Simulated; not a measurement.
Computed order of ionisation of livermorium. At each step one electron was removed from each of the four highest sub-shells of the ion before, moves of one valence electron (up to charge 6) and the configuration listed by NIST were tried, and the lowest configuration was kept. Calculated with a radial shooting solver on a logarithmic mesh with Libxc functionals: scalar-relativistic Kohn-Sham, PBEsol, spin-polarised, spherical densities, finite nucleus; Fermi nuclear charge, rms radius of each element as measured or else 0.836 A^(1/3) + 0.57 fm. Open shells are filled with parallel spins first.

\begin{tabular}{lrrr}
species & lowest configuration found & margin to the next tried (eV) & IE (eV) \\ \hline
Lv & [Rn] 5f14 6d10 7s2 7p4 & 16.681 & 7.625 \\
Lv+ & [Rn] 5f14 6d10 7s2 7p3 & 17.728 & 16.549 \\
Lv2+ & [Rn] 5f14 6d10 7s2 7p2 & 16.578 & 24.307 \\
Lv3+ & [Rn] 5f14 6d10 7s2 7p1 & 18.075 & 32.380 \\
Lv4+ & [Rn] 5f14 6d10 7s2 & 19.874 & 62.652 \\
Lv5+ & [Rn] 5f14 6d10 7s1 & 8.151 & 75.146 \\
Lv6+ & [Rn] 5f14 6d10 & 8.663 & 97.809 \\
Lv7+ & [Rn] 5f14 6d9 & 70.976 & 113.61 \\
Lv8+ & [Rn] 5f14 6d8 & 72.301 & 129.82 \\
Lv9+ & [Rn] 5f14 6d7 & 73.685 & 146.36 \\
Lv10+ & [Rn] 5f14 6d6 & 75.132 & 163.17 \\
Lv11+ & [Rn] 5f14 6d5 & 76.644 & 185.68 \\
Lv12+ & [Rn] 5f14 6d4 & 72.742 & 203.77 \\
Lv13+ & [Rn] 5f14 6d3 & 74.812 & 222.14 \\
\end{tabular}

Open shells are spherical and high-spin; term and fine-structure splittings are not resolved. Spin-orbit splitting is averaged out at the scalar-relativistic level.

Time and hardware: 15 timed runs behind this needed 0.33 to 4 s of wall time each (median 0.36 s), on one thread (processor not recorded).
